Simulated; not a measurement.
Reaction (substitution at a C–Ge bond): `[CH3][Ge]([CH3])([CH3])[Cl]` + `O=COCO` → `COCOC=O` + `[CH3][GeH]([CH3])[Cl]`

Computed with an electronic-structure code on PBE0-D4/def2-TZVP structures; ΔE is electronic, products minus reactants. CCSD(T)/CBS is the MP2 limit (def2-TZVPP, def2-QZVPP) plus CCSD(T) − MP2 in def2-TZVPP, frozen cores. Functionals use def2-TZVPP. B3LYP here is the variant with VWN-RPA as its local correlation; programs differ in this. For Ge outer-core shells are correlated without core-valence functions, which leaves a few kJ/mol of doubt a bond. Scalar relativity is left out up to krypton. One conformer a species, not always the lowest.

`[CH3][Ge]([CH3])([CH3])[Cl]`:

Cartesian coordinates in Å:
```
C 1.419 0.929 0.804
Ge -0.141 -0.128 0.319
C -1.546 0.940 -0.498
C 0.316 -1.698 -0.734
Cl -0.967 -0.879 2.194
H 1.126 1.751 1.457
H 1.888 1.340 -0.093
H 2.145 0.307 1.328
H -1.824 1.762 0.163
H -2.427 0.325 -0.681
H -1.200 1.353 -1.448
H 0.737 -1.396 -1.696
H -0.575 -2.301 -0.913
H 1.049 -2.306 -0.203
```

`O=COCO`:

Z-matrix (Å, degrees):
```
C
O 1 1.371
O 1 1.445 2 112.6
H 1 1.094 2 112.8 3 121.4
H 1 1.087 2 108.5 3 -115.0
H 2 0.965 1 107.2 3 -73.6
C 3 1.326 1 114.4 2 66.4
O 7 1.201 3 125.5 1 -1.7
H 7 1.099 3 110.2 1 178.5
```

`COCOC=O`:

```xyz
12

C    -1.800    0.630   -0.296
O    -1.260   -0.370    0.542
C     0.005   -0.754    0.205
O     0.915    0.317    0.536
C     2.194    0.082    0.268
O     2.634   -0.924   -0.210
H    -1.765    0.318   -1.348
H    -1.265    1.577   -0.184
H    -2.839    0.766    0.002
H     0.267   -1.633    0.794
H     0.115   -0.967   -0.866
H     2.797    0.956    0.556
```

`[CH3][GeH]([CH3])[Cl]`:

Z-matrix (Å, degrees):
```
C
Ge 1 1.942
H 1 1.091 2 109.8
H 1 1.092 2 110.1 3 -119.9
H 1 1.090 2 110.2 3 119.9
C 2 1.942 1 113.3 3 56.2
Cl 2 2.173 1 106.7 3 -60.9
H 2 1.540 1 112.0 3 -175.8
H 6 1.092 2 110.1 1 63.9
H 6 1.090 2 109.8 1 -56.0
H 6 1.090 2 110.2 1 -176.0
```

Question: Is it downhill or uphill in electronic energy at CCSD(T)/CBS, and by how much? (Best estimate.)

Answer: Computed: Uphill: ΔE = +97.1 kJ/mol.

Question: What do these levels give: LDA (SPW92), B97M-V, B3LYP-D4, B2PLYP, revPBE, BLYP, B3LYP, SCS-MP2/def2-TZVPP, CCSD(T)/def2-TZVPP, MP2/def2-QZVPP, MP2/CBS(def2), CCSD/CBS(def2)? (Estimate.)

Answer: The calculation gave: LDA (SPW92) 89.8, B97M-V 86.3, B3LYP-D4 88.0, B2PLYP 90.0, revPBE 86.8, BLYP 80.4, B3LYP 82.8, SCS-MP2/def2-TZVPP 95.3, CCSD(T)/def2-TZVPP 96.6, MP2/def2-QZVPP 104.1, MP2/CBS(def2) 104.7, CCSD/CBS(def2) 94.9 kJ/mol.

Largest T1 diagnostic among the species: 0.015.

The D4 term adds +5.2 kJ/mol with B3LYP and +2.9 kJ/mol with PBE0; it sums over pairs of atoms, weighted by their polarisabilities, and B3LYP, whose exchange is more repulsive, gets the larger term. In def2-TZVPP, CCSD(T) changes the Hartree–Fock value by +20.3 kJ/mol (the triples alone add +2.1 kJ/mol) and MP2 changes it by +28.0 kJ/mol.

Wall-clock times of runs on species here (9 to 14 atoms): PBE0-D4/def2-TZVPP single point (4 runs), 2.7 to 6 s each on 2 to 4 threads, plus one NVIDIA H100 GPU for one of the runs; B3LYP-D4/def2-TZVPP single point (4 runs), 3 to 8.5 s each on 2 to 4 threads, plus one NVIDIA H100 GPU for one of the runs; B97M-V/def2-TZVPP single point (4 runs), 3.7 to 15 s each on 2 to 4 threads, plus one NVIDIA H100 GPU for one of the runs; MP2/def2-QZVPP single point (4 runs), 8 to 44 s each on 2 to 4 threads, plus one NVIDIA H100 GPU for one of the runs; CCSD(T)/def2-TZVPP single point (4 runs), 6.5 s to 4.1 min each on 2 to 4 threads, plus one NVIDIA H100 GPU for one of the runs; PBE0-D4/def2-TZVP vibrational analysis (4 runs), 2.3 to 4.2 min each on 2 to 4 threads, plus one NVIDIA H100 GPU for one of the runs. They ran on various AMD EPYC, Arm Neoverse and Intel Xeon processors (where recorded). Some hosts and some GPUs were shared, and the program was a development build.
